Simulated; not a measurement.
Molecule: HSe (charge +1, triplet). 
Geometry from a B3LYP-D3(BJ)/def2-TZVP optimisation:
```
Se
H 1 1.4947
```
Charge +1, spin multiplicity 3.

Basis-set convergence of Hartree-Fock and MP2 correlation energies (hartree) with the program. Frozen core in correlated methods unless marked; unrestricted references for open shells; no spin-orbit coupling. The frozen core is the preceding noble-gas configuration, with the filled d and f shells of earlier blocks. Non-relativistic.

| basis | functions | E(HF) | E(corr, MP2) |
|---|---|---|---|
| def2-SVPD | 49 | -2399.79610 | -0.08101 |
| def2-TZVPPD | 74 | -2400.09318 | -0.10196 |
| def2-QZVPPD | 131 | ? | ? |

Task: What belongs in the gaps?

Result: 
- def2-QZVPPD, E(HF): -2400.14036
- def2-QZVPPD, E(corr, MP2): -0.11029
